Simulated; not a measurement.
The numbers below are computed, except where a source is named.
Ra III, 86 electrons, occupied as [Rn].

Code: a radial shooting solver on a logarithmic mesh with Libxc functionals. Model: scalar-relativistic Kohn-Sham, BLYP, spin-polarised, spherical densities, finite nucleus; Fermi nuclear charge, rms radius 5.7211 fm.

Energy parts (eV):
part                       energy
total                  -679292.94
kinetic                 784489.31
electron-nucleus      -1706628.62
Hartree                 254737.08
exchange-correlation    -11890.72

Orbitals (lengths in bohr, moments of r in powers of bohr; <r^-3> diverges for s and p1/2; r(90%) holds 90 % of the orbital's charge):
orbital  occ.  eigenvalue (eV)  r(90%)  <r^-3>
1s          2        -104141.4  0.0269       -
2s          2        -19151.44  0.0954       -
2p          6        -16148.34  0.0922   39420
3s          2        -4759.861   0.232       -
3p          6        -3915.745   0.241    9395
3d         10        -3130.490   0.226    1085
4s          2        -1176.653   0.492       -
4p          6        -900.3201   0.533    2407
4d         10        -604.4842   0.570   250.5
4f         14        -284.7125   0.605   54.33
5s          2        -254.3848    1.03       -
5p          6        -171.7850    1.18   527.6
5d         10         -81.3480    1.46   42.36
6s          2         -47.0186    2.38       -
6p          6         -28.4554    2.99   76.90

The highest occupied level is 6p at -28.455 eV. The electron density at the nucleus is 4.85e+06 e/bohr^3 (large components only). For comparison, the ionisation energy in NIST's Atomic Spectra Database is 31 eV (theoretical). In exact Kohn-Sham theory the highest level is minus the ionisation energy, but local and semilocal functionals leave it too shallow, through self-interaction and a potential that decays too fast; potentials with the right tail come closer. The density falls to 0.001 e/bohr^3 at r = 3.94 bohr.

Beside tabulated values, note that scalar-relativistic runs lack spin-orbit coupling.

The run behind this needed 0.39 s (wall time) on one thread (processor not recorded).
